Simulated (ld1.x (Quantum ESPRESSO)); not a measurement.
**Plane-wave convergence, TM potential for polonium (Po)**

Po, norm-conserving Troullier–Martins (Kleinman–Bylander form), made with ld1.x (Quantum ESPRESSO) 7.5 (PBEsol, scalar-relativistic). Core [Kr] 4d10 4f14 5s2, reference 5p6 5d10 6s2 6p3 (charge +1). Waves: 6s (bound): rc 1.55 bohr; 5p (bound): rc 1.60 bohr; 5d (bound): rc 1.20 bohr. Local part: all-electron potential smoothed inside 1.40 bohr (lloc = -1). Core correction: none.

Occupied shells without a wave of their own: 6p. They enter only through the test configuration that unscreens the potential.

The pseudo-atom Hamiltonian at the reference potential is diagonalised in spherical Bessel functions j_l(qr) that vanish at 20 bohr, with q² up to the cutoff. All-electron valence levels (Ry): 6s -1.8422, 5p -8.4331, 6p -0.9567, 5d -3.0693.

How do the lowest levels (Ry) of each channel move with the cutoff, and are there ghosts?

```csv
cutoff (Ry),s #1,s #2,p #1,p #2,p #3,d #1,f #1,Σ f·Δε (mRy)
8,-1.7961,-0.4820,-4.9305,-0.5436,-0.1510,-0.8763,-0.0599,44254.8
12,-3.4506,-1.6735,-6.5142,-0.6928,-0.1767,-1.3043,-0.0602,30270.3
18,-7.4472,-1.7814,-7.8012,-0.8452,-0.2004,-1.9280,-0.0604,15638.3
30,-10.6510,-1.8322,-8.4023,-0.9420,-0.2148,-2.7346,-0.0607,3574.1
40,-11.4372,-1.8369,-8.4306,-0.9488,-0.2159,-3.0264,-0.0607,455.8
50,-11.5675,-1.8384,-8.4312,-0.9491,-0.2159,-3.0641,-0.0608,71.1
60,-11.5889,-1.8405,-8.4321,-0.9492,-0.2159,-3.0656,-0.0608,46.7
80,-11.6008,-1.8412,-8.4330,-0.9493,-0.2160,-3.0671,-0.0608,24.9
110,-11.6082,-1.8419,-8.4331,-0.9493,-0.2160,-3.0692,-0.0608,2.0
140,-11.6085,-1.8420,-8.4331,-0.9493,-0.2160,-3.0693,-0.0608,0.8
180,-11.6087,-1.8421,-8.4331,-0.9493,-0.2160,-3.0693,-0.0608,0.2
400,-11.6088,-1.8422,-8.4331,-0.9493,-0.2160,-3.0693,-0.0608,0.0
```

Result: ghost state, extra bound levels that the all-electron valence spectrum of the same l lacks: s at -157.9 eV (a true bound ghost makes a file unfit for plane-wave use); 10 mRy is reached at 100 Ry and 1 mRy at 140 Ry.

Timing: the calculation behind this took 4.7 s of wall time on one thread (processor not recorded).
